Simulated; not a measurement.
`B[SiH]1CC1=C` + H₂ → `C=C1C[SiH2]1` + BH₃  (hydrogenolysis of the Si–B bond)

Computed with an electronic-structure code on PBE0-D4/def2-TZVP structures; ΔE is electronic, products minus reactants. CBS: MP2 limit from def2 TZ/QZ plus the TZ coupled-cluster correction, frozen cores. This one scheme is used for every species. Functionals use def2-TZVPP. B3LYP here is the variant with VWN-RPA as its local correlation; programs differ in this.

`B[SiH]1CC1=C`:

Cartesian coordinates in Å:
```
B 1.287 -1.304 -1.428
Si -0.388 -0.378 -1.003
C -1.026 -0.524 0.791
C -0.269 0.701 0.505
C 0.160 1.796 1.100
H 1.687 -1.492 -2.537
H 1.957 -1.664 -0.506
H -1.413 0.023 -1.995
H -2.102 -0.422 0.919
H -0.575 -1.273 1.437
H -0.056 1.992 2.149
H 0.736 2.546 0.567
```

H₂:

Cartesian coordinates in Å:
```
H 0.119 0.341 0.091
H -0.119 -0.341 -0.091
```

`C=C1C[SiH2]1`:

Z-matrix (Å, degrees):
```
C
C 1 1.508
Si 1 1.868 2 64.1
H 1 1.089 2 116.7 3 -111.4
H 1 1.089 2 116.7 3 111.4
C 2 1.320 1 136.8 3 179.9
H 3 1.479 1 119.4 2 -105.7
H 3 1.480 1 119.4 2 105.7
H 6 1.088 2 121.7 1 0.1
H 6 1.085 2 121.5 1 180.0
```

BH₃:

Z-matrix (Å, degrees):
```
B
H 1 1.193
H 1 1.193 2 120.0
H 1 1.193 2 120.0 3 180.0
```

```tsv
level	ΔE (kJ/mol)	difference from CCSD(T)/CBS
PBE-D4	7.9	24.5
r2SCAN-D4	-1.6	15.0
PBE0-D4	-6.5	10.1
B3LYP-D4	-13.6	3.0
ωB97X-V	-22.6	-6.0
ωB97M-V	-21.1	-4.5
B2PLYP	-20.8	-4.2
PBE	3.3	19.9
r2SCAN	-2.9	13.7
PBE0	-10.6	6.0
B3LYP	-20.8	-4.2
HF/def2-TZVPP	-58.9	-42.3
MP2/def2-TZVPP	-18.2	-1.6
SCS-MP2/def2-TZVPP	-27.4	-10.8
CCSD/def2-TZVPP	-26.7	-10.1
CCSD(T)/def2-TZVPP	-18.4	-1.8
HF/def2-QZVPP	-59.3	-42.7
MP2/def2-QZVPP	-17.4	-0.8
SCS-MP2/def2-QZVPP	-26.5	-9.9
HF/CBS(def2)	-59.4	-42.8
MP2/CBS(def2)	-16.4	0.2
CCSD/CBS(def2)	-24.9	-8.3
CCSD(T)/CBS	-16.6	0
```

Largest T1 diagnostic among the species: 0.016.

From PBE to PBE0 (25 % exact exchange), in def2-TZVPP and without D4, ΔE moves by −13.9 kJ/mol. The D4 term adds +7.2 kJ/mol with B3LYP and +4.1 kJ/mol with PBE0; it sums over pairs of atoms, weighted by their polarisabilities, and B3LYP, whose exchange is more repulsive, gets the larger term.

CCSD(T)/CBS has its own doubt, a few kJ/mol and more with outer-core shells, so smaller differences from it don't rank the levels.

Wall-clock times of runs on species here (2 to 12 atoms): B97M-V/def2-TZVPP single point (3 runs), 0.15 to 11 s each on 2 threads; PBE-D4/def2-TZVPP single point (4 runs), 0.1 to 2.9 s each on 2 to 4 threads; CCSD(T)/def2-QZVPP single point (2 runs), 0.15 to 4.6 s each on 2 threads; wB97X-V/def2-TZVPP single point (4 runs), 0.15 to 8.5 s each on 2 to 4 threads; PBE0-D4/def2-TZVP relaxation (4 runs), 0.15 to 25 s each on 2 to 4 threads; CCSD(T)/def2-TZVPP single point (4 runs), 0.1 s to 1.7 min each on 2 to 4 threads. The processor was Arm Neoverse V2 (where recorded). Some hosts were shared with other jobs. The program was a development build.
